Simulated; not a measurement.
Isolated molecules relaxed with PBE0-D4/def2-TZVP; ΔE leaves out vibrations. CCSD(T)/CBS is the MP2 limit (def2-TZVPP, def2-QZVPP) plus CCSD(T) − MP2 in def2-TZVPP, frozen cores. Functionals use def2-TZVPP. B3LYP here is the variant with VWN-RPA as its local correlation; programs differ in this. One conformer a species, not always the lowest.

Reaction (substitution at a C–Si bond): `C[SiH2]OB[SiH3]` + `CC(N)=S` → `CNC(C)=S` + `[SiH3]BO[SiH3]`

```json
{"level": "PBE-D4", "ΔE (kJ/mol)": "74.4", "difference from CCSD(T)/CBS": "-1.2"}
{"level": "ωB97X-V", "ΔE (kJ/mol)": "73.0", "difference from CCSD(T)/CBS": "-2.6"}
{"level": "ωB97M-V", "ΔE (kJ/mol)": "78.0", "difference from CCSD(T)/CBS": "2.4"}
{"level": "PBE", "ΔE (kJ/mol)": "74.8", "difference from CCSD(T)/CBS": "-0.8"}
{"level": "PBE0", "ΔE (kJ/mol)": "76.2", "difference from CCSD(T)/CBS": "0.6"}
{"level": "B3LYP", "ΔE (kJ/mol)": "73.5", "difference from CCSD(T)/CBS": "-2.1"}
{"level": "MP2/def2-TZVPP", "ΔE (kJ/mol)": "74.9", "difference from CCSD(T)/CBS": "-0.7"}
{"level": "CCSD(T)/def2-TZVPP", "ΔE (kJ/mol)": "73.0", "difference from CCSD(T)/CBS": "-2.6"}
{"level": "MP2/def2-QZVPP", "ΔE (kJ/mol)": "76.4", "difference from CCSD(T)/CBS": "0.8"}
{"level": "CCSD/CBS(def2)", "ΔE (kJ/mol)": "76.2", "difference from CCSD(T)/CBS": "0.6"}
{"level": "CCSD(T)/CBS", "ΔE (kJ/mol)": "75.6", "difference from CCSD(T)/CBS": "0"}
```

Largest T1 diagnostic among the species: 0.016.

CCSD(T)/CBS has its own doubt, a few kJ/mol and more with outer-core shells, so smaller differences from it don't rank the levels.

Wall times of runs on species here (9 to 14 atoms): PBE-D4/def2-TZVPP single point (4 runs), 2.4 to 3.6 s each; B97M-V/def2-TZVPP single point (3 runs), 9 to 14 s each; MP2/def2-QZVPP single point (4 runs), 18 to 35 s each; CCSD(T)/def2-TZVPP single point (4 runs), 66 s to 10 min each. They ran on 2 to 4 threads of Arm Neoverse V1 or Arm Neoverse V2. The hosts were shared with other jobs. The program was a development build.
